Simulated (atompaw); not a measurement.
Pseudopotential generation for Br: PAW (atompaw), PBE, scalar-relativistic.

atompaw 4.2.0.5 input, output lines left out:

```
Br 35
GGA-PBE scalarrelativistic loggrid 1500 logderivrange -7 5 301
4 4 3 0 0 0
4 0 1.75
4 1 5.25
0 0 0
c
c
c
v
c
c
v
v
2
1.60 1.15 1.15 0.95
y
-0.9
n
y
0.6
n
y
-0.65
n
custom polynom vanderbiltortho besselshape
3 1 ultrasoft
1.60
1.60
1.60
1.50
1.05
1.05
```

What the tests gave:

| Item | Value |
| --- | --- |
| Cutoffs needed | 160 Ry and 260 Ry (the cutoffs (Ry, on a coarse ladder) from which the occupation-weighted sum of valence levels, in a spherical-Bessel basis at the reference potential, stays within 10 and 1 mRy of its value at 400 Ry) |
| Ghost test | ghost state, extra bound levels that the all-electron valence spectrum of the same l lacks: s at -763.4 eV; a true bound ghost makes a file unfit for plane-wave use (spherical-Bessel basis up to 400 Ry, 20 bohr box) |
| Lowest eigenvalue of the overlap operator | 0.05 (s channel) |
| Overlap eigenvalues printed by atompaw (projector basis) | 0.123, 1.14, 3.64, 405, 7.4e+03, 6.27e+04 |
| Share of each valence orbital outside the PAW sphere | 4s 49 %, 4p 69 %, 3d 1 % |

Generation and tests took about 4.4 s on one core of a shared server CPU.
